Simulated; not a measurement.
Compare A (`NC(N)([SiH3])S`) with its isomer B (`NC(S)N[SiH3]`).

Program: an electronic-structure code. Geometries: PBE0-D4/def2-TZVP. ΔE: electronic, gas phase. CBS: MP2 limit from def2 TZ/QZ plus the TZ coupled-cluster correction, frozen cores. Functionals use def2-TZVPP. B3LYP here is the variant with VWN-RPA as its local correlation; programs differ in this. Each species was taken in one conformer, which may not be the lowest.

Which isomer does CCSD(T)/CBS put lower? Give the gap. (An estimate is asked.)

The calculation gave: B, by 17.0 kcal/mol.

Give E(B) − E(A) in kcal/mol with PBE-D4, B3LYP-D4, B3LYP, PBE0-D4, CCSD/def2-TZVPP, ωB97M-V, B2PLYP. (An estimate is asked.)

The program gave: PBE-D4 -14.4, B3LYP-D4 -16.9, B3LYP -17.9, PBE0-D4 -16.0, CCSD/def2-TZVPP -18.2, ωB97M-V -17.0, B2PLYP -17.9. None reverses the order clearly.

Largest T1 diagnostic: 0.012.

The D4 term adds +1.0 kcal/mol with B3LYP and +0.5 kcal/mol with PBE0; it sums over pairs of atoms, weighted by their polarisabilities, and B3LYP, whose exchange is more repulsive, gets the larger term. From PBE to PBE0 (25 % exact exchange), in def2-TZVPP and without D4, E(B) − E(A) moves by −1.5 kcal/mol.

Wall times of runs on species here (13 atoms): PBE-D4/def2-TZVPP single point (2 runs), 3.5 to 3.6 s each; CCSD(T)/def2-TZVPP single point (2 runs), 5 to 5.2 min each. They ran on 4 threads of Arm Neoverse V1. The hosts were shared, so the times are rough. The program was a development build.
